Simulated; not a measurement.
Trial structure: ZnCl2 (intended: bonds Zn1–Cl2, Zn1–Cl3), bond Zn1-Cl2 stretched by 1.4 A.

```xyz
3

Zn    -0.3316    -0.0824     0.3179
Cl     2.1821     0.5424    -2.0922
Cl    -1.8506    -0.4600     1.7743
```
Charge 0, spin multiplicity 3.

Question: What does the optimisation end at, by PBE0/def2-TZVP, unrestricted?

Answer: After 10 energy evaluations the energy has fallen by 0.70 kcal/mol and it ends as separated ClZn + Cl (closest contact Zn1···Cl2 4.4 Å). The end point (C∞v): no bound minimum reached, the pieces drift apart.

Final geometry:
```xyz
3

Zn    -0.5319    -0.1321     0.5100
Cl     2.5994     0.6461    -2.4923
Cl    -2.0676    -0.5140     1.9824
```

Another start of this set ends 18.4 kcal/mol lower at this level (a sharply bent triplet with the intended bonds Zn1–Cl2, Zn1–Cl3; C2v). At the end point <S²> = 2.01. The multiplicity was held at 3; other spin states were not compared. The triplet is an excited state: ground-state ZnCl2 is a linear closed-shell singlet. Which piece holds the spin is not read from the run. Distances between the pieces and their soft modes are only loosely converged. Bonds are judged by distance (1.2 times the sum of covalent radii, 1.32 for bridging hydrogen, 1.5 where pieces are held stiffly; atoms across a flat four-ring of two O, N, S or halogen bridges, and doubly bridged s-block atoms, are not joined).
